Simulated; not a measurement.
Pa, 91 electrons, occupied as [Rn] 5f2 6d0.75 7s2 7p0.25 (fractional occupations, a model configuration). All-electron calculation, scalar-relativistic Kohn-Sham, BLYP, spin-polarised, spherical densities, finite nucleus; open shells are filled with parallel spins first (spin-orbit coupling, left out, can overturn this in heavy ions); Fermi nuclear charge, rms radius 5.6995 fm. Program: a radial shooting solver on a logarithmic mesh with Libxc functionals.

Local quantities along the radius. ELF = 1/(1 + alpha^2) is the electron localisation function; alpha = (tau - tau_W)/tau_unif compares the Pauli kinetic energy density with that of the uniform gas (summed over spins); 4 pi r^2 rho is in e/bohr. tau is taken from the large components.

r (bohr),ELF,alpha,4 pi r^2 rho
0.0009117,1.000,0.02043,18.42
0.001266,0.999,0.02366,28.23
0.001771,0.999,0.02891,42.54
0.002478,0.999,0.03777,61.69
0.00344,0.997,0.05338,84.31
0.004814,0.993,0.08522,108.1
0.006736,0.976,0.1573,126.1
0.009427,0.896,0.3401,130.6
0.01309,0.622,0.7794,122.0
0.01831,0.347,1.373,115.4
0.02562,0.448,1.109,134.3
0.03557,0.707,0.6438,169.6
0.04978,0.688,0.6733,172.9
0.06965,0.377,1.286,143.1
0.09747,0.518,0.9644,157.1
0.1353,0.700,0.6544,164.5
0.1893,0.335,1.408,109.8
0.2649,0.572,0.8642,117.3
0.3678,0.681,0.6850,102.1
0.5147,0.317,1.468,47.73
0.7202,0.620,0.7825,36.06
1.008,0.477,1.046,20.63
1.399,0.432,1.146,10.91
1.958,0.570,0.8683,5.904
2.74,0.248,1.739,2.205
3.803,0.327,1.434,1.005
5.322,0.519,0.9629,0.4112
7.447,0.154,2.345,0.08823
10.42,0.013,8.660,0.01022
14.47,0.001,28.71,0.0007922

On this mesh the ELF has minima near r = 0.018, 0.082, 0.19, 0.51, 1.2, 3.2 bohr, which separate the shells, and maxima near 0.042 (0.74), 0.14 (0.70), 0.31 (0.71), 0.85 (0.63), 2.0 (0.57), 5.3 (0.52).

The run behind this took 0.46 s (wall time) on one thread (processor not recorded).
